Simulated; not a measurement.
A set of 12 reactions (substitution), with CCSD(T)/CBS values in kJ/mol:

```json
{"reaction": "`CCCC(OC)OC` + `[SiH3]SS` → `CCSS[SiH3]` + `COC(C)OC`", "ΔE": "-11.4"}
{"reaction": "`CC1=CC(C)=[O+][B-](C)(O)O1` + CH₃SH → `CS/C(C)=C/C(C)=O` + `CB(O)O`", "ΔE": "9.4"}
{"reaction": "`[CH3][Sb]([CH3])[CH3]` + `CNB[SiH3]` → `CN(C)B[SiH3]` + `[CH3][SbH][CH3]`", "ΔE": "53.8"}
{"reaction": "`C/C=C(\\F)C(F)F` + `C[SiH2]O` → `C[SiH2]OC(F)F` + `C/C=C\\F`", "ΔE": "-1.3"}
{"reaction": "`NCS[SiH2]O` + H₂Se → `NC[SeH]` + `O[SiH2]S`", "ΔE": "6.2"}
{"reaction": "`[Cl][Sn]([Cl])([Cl])[c]1ccccc1` + HCl → `Clc1ccccc1` + `[Cl][SnH]([Cl])[Cl]`", "ΔE": "63.3"}
{"reaction": "`COCC=O` + HCl → `O=CCCl` + CH₃OH", "ΔE": "-5.9"}
{"reaction": "`[NH2][GaH][CH2]S` + `C=N` → `C=NCS` + `[NH2][GaH2]`", "ΔE": "44.8"}
{"reaction": "`FC[O][GeH3]` + HCl → `FCCl` + `[OH][GeH3]`", "ΔE": "15.2"}
{"reaction": "`Clc1ccco1` + H–F → `Fc1ccco1` + HCl", "ΔE": "21.2"}
{"reaction": "`[CH3][Sb]([CH3])[CH3]` + `[CH3][Al]([F])[SH]` → `C[S][Al]([CH3])[F]` + `[CH3][SbH][CH3]`", "ΔE": "51.8"}
{"reaction": "`O=C(O)[CH2][GaH2]` + H₂S → `O=C(O)CS` + `[GaH3]`", "ΔE": "69.5"}
```

Isolated molecules relaxed with PBE0-D4/def2-TZVP; ΔE leaves out vibrations. CCSD(T)/CBS adds triple-zeta CCSD(T) − MP2 to the extrapolated MP2 energy (def2 sets, frozen cores). This one scheme is used for every species. Double bonds are as drawn, so ΔE can hold a change between cis and trans. DFT in def2-TZVPP. def2 core potentials past Kr. For Ga, Ge, Sb, Se, Sn outer-core shells are correlated without core-valence functions, which leaves a few kJ/mol of doubt a bond. Scalar relativity is left out up to krypton. One conformer a species, not always the lowest. Close contacts that the SMILES don't draw, and that count in the energies: Ga···O 2.50 Å in `O=C(O)[CH2][GaH2]`.

Question: Give the mean, mean absolute and largest difference (level minus CCSD(T)/CBS, kJ/mol) for: r2SCAN-D4, PBE0-D4, ωB97X-V, ωB97M-V, B2PLYP, PBE, r2SCAN, PBE0, MP2/def2-TZVPP, CCSD(T)/def2-TZVPP, HF/def2-QZVPP, MP2/def2-QZVPP, HF/CBS(def2), CCSD/CBS(def2). (An estimate is asked.)

Answer: the program gave:
```csv
level,mean,mean absolute,largest
r2SCAN-D4,-3.1,6.6,-15.3
PBE0-D4,-3.8,6.5,-13.7
ωB97X-V,-3.7,8.2,16.3
ωB97M-V,-2.9,6.2,-13.5
B2PLYP,-3.9,4.3,-11.4
PBE,-6.7,7.3,-24.2
r2SCAN,-3.8,6.7,-18.8
PBE0,-5.5,7.1,-22.1
MP2/def2-TZVPP,1.1,2.6,8.4
CCSD(T)/def2-TZVPP,-0.2,3.8,7.4
HF/def2-QZVPP,-7.4,12.7,-29.6
MP2/def2-QZVPP,1.1,3.9,12.2
HF/CBS(def2),-7.5,12.7,-29.6
CCSD/CBS(def2),-0.6,1.4,-4.2
```

The largest T1 diagnostic in the set is 0.016, for `CC1=CC(C)=[O+][B-](C)(O)O1` (customary mark 0.02).

CCSD(T)/CBS is a level of theory with its own doubt, and the functionals carry their triple-zeta basis error, so these figures describe this set and don't rank the functionals.

Wall-clock times of runs on species here (2 to 22 atoms): PBE0-D4/def2-TZVPP single point (43 runs), 0.15 to 13 s each on 2 to 4 threads, plus one NVIDIA H100 GPU for 6 of the runs; wB97X-V/def2-TZVPP single point (43 runs), 0.4 to 22 s each on 2 to 4 threads, plus one NVIDIA H100 GPU for 6 of the runs; MP2/def2-QZVPP single point (30 runs), 5.5 to 70 s each on 2 to 4 threads, plus one NVIDIA H100 GPU for 6 of the runs; PBE0-D4/def2-TZVP vibrational analysis (36 runs), 1.2 s to 9.5 min each on 2 to 4 threads, plus one NVIDIA H100 GPU for 3 of the runs. They ran on various AMD EPYC, Arm Neoverse and Intel Xeon processors (where recorded). Some hosts and some GPUs were shared with other jobs. The program was a development build.
